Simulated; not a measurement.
All-electron atom: Pu in [Hg] 5f6 6p5 7s2 6d1 (not the ground configuration). All-electron calculation, scalar-relativistic Kohn-Sham, r2SCAN, spin-polarised, spherical densities, finite nucleus; open shells are filled with parallel spins first (spin-orbit coupling, left out, can overturn this in heavy ions); meta-GGA in the generalised Kohn-Sham scheme; Fermi nuclear charge, rms radius 5.8948 fm. Program: a radial shooting solver on a logarithmic mesh with Libxc functionals.

Local quantities along the radius. ELF = 1/(1 + alpha^2) is the electron localisation function; alpha = (tau - tau_W)/tau_unif compares the Pauli kinetic energy density with that of the uniform gas (summed over spins). tau is taken from the large components.

| r (bohr) | ELF | alpha |
|---|---|---|
| 0.0005334 | 1.000 | 0.01645 |
| 0.000631 | 1.000 | 0.01731 |
| 0.0007464 | 1.000 | 0.01835 |
| 0.0008759 | 1.000 | 0.01955 |
| 0.001036 | 1.000 | 0.02110 |
| 0.001226 | 0.999 | 0.02303 |
| 0.00145 | 0.999 | 0.02545 |
| 0.001715 | 0.999 | 0.02853 |
| 0.002013 | 0.999 | 0.03231 |
| 0.002381 | 0.999 | 0.03752 |
| 0.002817 | 0.998 | 0.04452 |
| 0.003332 | 0.997 | 0.05418 |
| 0.003941 | 0.995 | 0.06785 |
| 0.004625 | 0.993 | 0.08664 |
| 0.005471 | 0.987 | 0.1160 |
| 0.006472 | 0.975 | 0.1615 |
| 0.007656 | 0.948 | 0.2342 |
| 0.008985 | 0.894 | 0.3449 |
| 0.01063 | 0.781 | 0.5292 |
| 0.01257 | 0.607 | 0.8038 |
| 0.01487 | 0.436 | 1.138 |
| 0.01759 | 0.343 | 1.383 |
| 0.02065 | 0.350 | 1.362 |
| 0.02442 | 0.451 | 1.103 |
| 0.02889 | 0.600 | 0.8158 |
| 0.03418 | 0.713 | 0.6352 |
| 0.04043 | 0.745 | 0.5851 |
| 0.04744 | 0.690 | 0.6705 |
| 0.05612 | 0.534 | 0.9335 |
| 0.06639 | 0.377 | 1.285 |
| 0.07853 | 0.367 | 1.313 |
| 0.0929 | 0.516 | 0.9693 |
| 0.109 | 0.666 | 0.7078 |
| 0.129 | 0.699 | 0.6563 |
| 0.1526 | 0.558 | 0.8898 |
| 0.1805 | 0.339 | 1.395 |
| 0.2135 | 0.349 | 1.365 |
| 0.2505 | 0.565 | 0.8773 |
| 0.2963 | 0.709 | 0.6404 |
| 0.3506 | 0.678 | 0.6896 |
| 0.4147 | 0.476 | 1.049 |
| 0.4906 | 0.303 | 1.518 |
| 0.5757 | 0.408 | 1.204 |
| 0.681 | 0.618 | 0.7856 |
| 0.8056 | 0.629 | 0.7674 |
| 0.9529 | 0.509 | 0.9831 |
| 1.127 | 0.420 | 1.175 |
| 1.323 | 0.451 | 1.104 |
| 1.565 | 0.522 | 0.9566 |
| 1.851 | 0.506 | 0.9872 |
| 2.19 | 0.378 | 1.284 |
| 2.57 | 0.241 | 1.776 |
| 3.04 | 0.200 | 2.001 |
| 3.596 | 0.306 | 1.505 |
| 4.254 | 0.472 | 1.057 |
| 5.032 | 0.573 | 0.8630 |
| 5.905 | 0.552 | 0.9008 |
| 6.985 | 0.388 | 1.257 |
| 8.263 | 0.145 | 2.424 |
| 9.775 | 0.025 | 6.287 |
| 11.56 | 0.002 | 22.18 |
| 13.57 | 0.000 | 98.73 |

On this mesh the ELF has minima near r = 0.018, 0.079, 0.18, 0.49, 1.1, 3.0 bohr, which separate the shells, and maxima near 0.040 (0.74), 0.13 (0.70), 0.30 (0.71), 0.81 (0.63), 1.6 (0.52), 5.0 (0.57).

The calculation behind this took 0.33 s (wall time) on one thread of Arm Neoverse V2. The host was shared with other jobs.
